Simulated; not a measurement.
Consider the redistribution: `[AlH2][NH][SiH2][SiH3]` + `C[SiH2]B(F)S` → `FB(S)[SiH2][SiH3]` + `C[SiH2][NH][AlH2]`.

Program: an electronic-structure code. Geometries: PBE0-D4/def2-TZVP. ΔE: electronic, gas phase. CCSD(T)/CBS adds triple-zeta CCSD(T) − MP2 to the extrapolated MP2 energy (def2 sets, frozen cores). Functionals use def2-TZVPP. One conformer a species, not always the lowest.

```json
{"level": "PBE", "ΔE (kJ/mol)": "-17.0"}
{"level": "PBE0", "ΔE (kJ/mol)": "-17.2"}
```

**Question.** What does CCSD(T)/CBS give? (Best estimate.)

**Answer.** Computed: -15.9 kJ/mol. The listed levels differ from it by -1.1, -1.3 kJ/mol.

Largest T1 diagnostic among the species: 0.015.

CCSD(T)/CBS has its own doubt, a few kJ/mol and more with outer-core shells, so smaller differences from it don't rank the levels.

Wall-clock times of runs on species here: PBE0-D4/def2-TZVP vibrational analysis (2 runs), 2.4 to 3 min each. They ran on 4 threads of Arm Neoverse V1 or virtual AMD Turin. Shared hosts; development build.
